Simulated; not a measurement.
Results of a calculation; reference values are marked as such.
Species: Sn II. Configuration: [Kr] 4d10 5s2 6s1 (not the ground configuration). Code: a radial shooting solver on a logarithmic mesh with Libxc functionals. Model: scalar-relativistic Kohn-Sham, XLYP, spin-polarised, spherical densities, finite nucleus; open shells are filled with parallel spins first (spin-orbit coupling, left out, can overturn this in heavy ions); Fermi nuclear charge, rms radius 4.6519 fm.

Radial electron density D(r) = 4 pi r^2 rho(r):

```
   r/bohr * D(r) (the largest magnitude, 82.6, reaches the edge; | marks zero)
 0.005515 |               *
 0.007534 |                      *
  0.01021 |                              *
  0.01395 |                                      *
  0.01906 |                                          *
  0.02604 |                                        *
  0.03529 |                                     *
  0.04821 |                                      *
  0.06586 |                                               *
  0.08997 |                                                      *
   0.1219 |                                               *
   0.1666 |                                     *
   0.2276 |                                          *
   0.3109 |                                         *
   0.4214 |                      *
   0.5756 |             *
   0.7864 |               *
    1.066 |          *
    1.456 |    *
    1.989 | *
    2.718 |*
    3.683 *
    5.032 *
    6.874 *
    9.391 *
    12.73 *
```

D(r) has 5 maxima, at r = 0.0203, 0.0900, 0.263, 0.780, 4.87 bohr, and minima at 0.0398, 0.173, 0.571, 4.12 bohr, inside which lie 1.99, 11.20, 29.00, 48.13 electrons.

Time and hardware: the calculation behind this took 0.29 s (wall time) on one thread (processor not recorded).
